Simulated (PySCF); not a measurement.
NICS in isomers of C8H12NP.

NICS = −σ at a ghost point: NICS(0) at the centroid of the ring atoms, NICS(1) 1 Å to either side along the normal of their mean plane, zz for the tensor component along that normal. Level: GIAO PBE0/pcSseg-1 (PySCF, non-relativistic, gas phase) on the GFN2-xTB geometries, one conformer each. Atom numbers follow the mapped SMILES.

Question: Order these rings by mean NICS(1)zz, lowest (most negative) first (ppm).
A. ring P3–C5–C6–C8 in `[CH:1]#[C:2][P@@:3]1(=[NH:4])[CH2:5][C@@H:6]([CH3:7])[C@@H:8]1[CH:9]=[CH2:10]`
B. ring N3–C4–C5–C6–C7 in `[CH2:1]=[P:2]1([n:3]2[cH:4][cH:5][cH:6][cH:7]2)[CH2:8][CH2:9][CH2:10]1`
C. ring C2–C3–C4–C5–P6–C7 in `[CH3:1][c:2]1[cH:3][cH:4][cH:5][p:6][c:7]1[N:8]([CH3:9])[CH3:10]`
D. ring C2–C3–C4–C8–C9–P10 in `[CH3:1][c:2]1[cH:3][c:4]([N:5]([CH3:6])[CH3:7])[cH:8][cH:9][p:10]1`
E. ring C3–C4–N5–C9–P10 in `[CH3:1][CH2:2][c:3]1[cH:4][n:5]([CH:6]2[CH2:7][CH2:8]2)[cH:9][p:10]1`

Answer: B (-27.9), E (-25.6), C (-24.6), D (-22.4), A (3.9).

| SMILES | ring | NICS(0) | NICS(1) | NICS(1)zz | HOMA | rms pucker (Å) | ring atoms with four or more neighbours |
| --- | --- | --- | --- | --- | --- | --- | --- |
| C=P1(n2cccc2)CCC1 | 5-membered ring with N; formal bonds all aromatic | -12.4 | -10.5 | -27.9 | 0.84 | 0.00 | 0 |
| CCc1cn(C2CC2)cp1 | 5-membered ring with N and P; formal bonds all aromatic | -12.3 | -10.8 | -25.6 | 0.81 | 0.00 | 0 |
| Cc1cccpc1N(C)C | 6-membered ring with P; formal bonds all aromatic | -7.7 | -10.3 | -24.6 | 0.89 | 0.02 | 0 |
| Cc1cc(N(C)C)ccp1 | 6-membered ring with P; formal bonds all aromatic | -7.2 | -9.4 | -22.4 | 0.89 | 0.00 | 0 |
| C#C[P@@]1(=N)C[C@@H](C)[C@@H]1C=C | 4-membered ring with P; formal bonds all single | -0.9 | -1.4 | 3.9 | – | 0.14 | 4 |

NICS(0) gives the same order. The isotropic NICS(1) gives another order. Over the 4 rings with a HOMA value its correlation coefficient with NICS(1)zz is 0.69. HOMA uses Krygowski's 1993 parameters; it is left out where a ring has a four-coordinate atom, a triple bond, no multiple bond or a kind of bond without parameters. NICS(1) and NICS(1)zz are means over the two faces.

Cost: 5 timed runs behind this (PBE0/pcSseg-1 NMR shielding; inputs of 22 atoms) took 55 s to 2.4 min of wall time each (median 61 s), on one thread of Arm Neoverse V1 (where recorded). Some machines were shared with other jobs.
